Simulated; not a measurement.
H₄Ge, charge +2, triplet, at a GFN2-xTB geometry of the parent state (a state made from the parent by changing its charge; the spin is typed, not shown lowest); the program with B3LYP/6-31G*.

The input:
Input:
```yaml
crystal:
  periodic: [false, false, false]
  atoms:
    - {symbol: Ge, position_ang: [-0.00000000, -0.00000000, 0.00000000]}
    - {symbol: H, position_ang: [-0.67646658, -0.62768487, -1.22444324]}
    - {symbol: H, position_ang: [0.64960409, -0.61379055, 1.24584600]}
    - {symbol: H, position_ang: [-1.22136068, 0.65887921, 0.65193009]}
    - {symbol: H, position_ang: [1.24822317, 0.58259622, -0.67333286]}
basis:
  gaussian:
    orbitals: 6-31G*
hamiltonian:
  xc: b3lyp
total_charge: 2
magnetization: {spin_polarized: true, initial_magnetization: 2}
```

Task: Write the output that the program gives for this input, abridged.

Result: 
```
Functional definition: B3LYP
438 factors; integrals over basis functions are off by at most 3.7e-4 eV
mean field evaluation 1: about -56544.4781 eV, gradient 8.2e0 eV
mean field evaluation 2: about -56544.9618 eV, gradient 5.9e0 eV
mean field evaluation 4: about -56545.0719 eV, gradient 2.2e-1 eV
mean field evaluation 8: about -56545.1151 eV, gradient 3.0e-2 eV
mean field evaluation 16: about -56545.1151 eV, gradient 4.9e-4 eV
mean field evaluation 32: about -56545.1799 eV, gradient 6.8e-6 eV
mean field -56545.17994394 eV, -2077.9970352403 hartree, gradient 5.9e-6 eV, S^2 2.014401; 5 other end points of the search recorded, 0 dependent functions left out
reference -56545.18010671 eV, -2077.9970412220 hartree; 18, 16 occupied and 25, 27 virtual orbitals, 438 factors
Total energy: -56545.18010671 eV, -2077.9970412220 hartree
```
